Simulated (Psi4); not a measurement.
MP2, SCS-MP2 and SOS-MP2 from spin components

System: boron monoxide dimer (B2O2), singlet, geometry from GFN2-xTB. Level: MP2/6-31G** (Psi4). Sums are taken with unrounded values, so a last digit can differ.

Here is a job for Psi4.
```
memory 2 GB

molecule {
0 1
O    -0.00000000   -0.00000000   -1.99737313
B    -0.00000000   -0.00000000   -0.80940457
B     0.00000000    0.00000000    0.80940457
O     0.00000000    0.00000000    1.99737313
}

set {
  basis 6-31g**
  freeze_core true
}

energy('mp2')
print_variables()
```

It gave an SCF energy of -199.183262 Eh, a same-spin correlation energy of -0.139085 Eh and an opposite-spin one of -0.372061 Eh.

Work out the MP2, SCS-MP2 (6/5 and 1/3) and SOS-MP2 (1.3 and 0) correlation and total energies.

MP2: -0.372061 + (-0.139085) = -0.511146 Eh, total -199.694408 Eh, as the program printed. SCS-MP2: 1.2 × (-0.372061) + (-0.139085)/3 = -0.492835 Eh, total -199.676097 Eh. SOS-MP2: 1.3 × (-0.372061) = -0.483680 Eh, total -199.666942 Eh. Opposite spins carry 73 % of the MP2 correlation; same-spin pairs are already kept apart by exchange.
